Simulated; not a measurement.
Reading a saddle point

A first-order saddle point of Si5H13Cl, singlet, PBE0-D4/def2-TZVP, with one imaginary mode of 628i cm⁻¹:

| atom | x (Å) | y (Å) | z (Å) |
| --- | --- | --- | --- |
| Si1 | -0.5301 | 1.6017 | 1.4520 |
| Cl2 | -2.5078 | 0.0063 | 2.0473 |
| H3 | -1.0504 | 0.0681 | 0.9711 |
| Si4 | 0.1074 | -0.2636 | -0.2365 |
| Si5 | -0.2354 | 1.0073 | -2.1681 |
| Si6 | 2.3306 | -0.3910 | 0.4811 |
| Si7 | -0.9900 | -2.3376 | -0.3236 |
| H8 | 0.7270 | 2.1376 | 0.8108 |
| H9 | -1.5914 | 2.5255 | 1.0158 |
| H10 | -0.1717 | 1.4375 | 2.8712 |
| H11 | 0.2864 | 2.3832 | -1.9754 |
| H12 | -1.6848 | 1.0464 | -2.4848 |
| H13 | 0.4986 | 0.3484 | -3.2802 |
| H14 | 3.0973 | 0.7591 | -0.0607 |
| H15 | 2.3643 | -0.3655 | 1.9666 |
| H16 | 2.9240 | -1.6632 | -0.0090 |
| H17 | -2.4059 | -2.1378 | -0.7119 |
| H18 | -0.8734 | -3.0099 | 0.9934 |
| H19 | -0.2947 | -3.1523 | -1.3591 |

Program: an electronic-structure code. Basis: def2-TZVPP and def2-QZVPP. Cores are frozen in the correlated methods. Extrapolation: Hartree–Fock as exp(−7.88 √X), correlation as X^−2.97.

Q: Which contacts change along the imaginary mode, and what lies on either side? (A judgement: the text doesn't fix the answer.)

A: Computed: The step is Si₄H₁₀ ([SiH3][SiH]([SiH3])[SiH3]) + SiH₃Cl ([SiH3][Cl]) → Si₅H₁₂ ([SiH3][Si]([SiH3])([SiH3])[SiH3]) + HCl, with the molecules in contact on both sides. Shortening one way: Si1–Si4, Cl2–H3; lengthening the same way: Si1–Cl2, H3–Si4.
```tsv
pair	one side (Å)	saddle (Å)	other side (Å)
Si1–Si4	4.37	2.60	2.34
Cl2–H3	3.31	1.81	1.28
Si1–Cl2	2.06	2.61	4.00
H3–Si4	1.49	1.71	4.17
```

Q: Which side is lower, and how far does the saddle lie above each? (To be estimated.)

A: Computed: The side with Si1–Cl2, H3–Si4 short is lower by 18.02 kcal/mol; the saddle lies 55.10 kcal/mol above it and 37.08 kcal/mol above the other (CCSD(T) at an estimated basis limit (MP2 extrapolated from triple and quadruple zeta, plus CCSD(T) − MP2 in triple zeta); electronic energies).

T1 diagnostic: at most 0.015.

Labels in which every atom is bracketed show which atoms are joined, not bond orders.

For scale, one of the runs: CCSD(T)/def2-TZVPP, 434 basis functions, launched by `dft run in.yaml --threads 4 --pin off --events-out ev --progress --plain --max-ram 66560MiB --backend cuda --devices 0, --max-vram 37GiB`. Time: 20 s of wall clock on 4 CPU threads of an AMD EPYC 7R13 and a share of one NVIDIA H100; the host was shared. Peak host memory: 1.1 GiB.
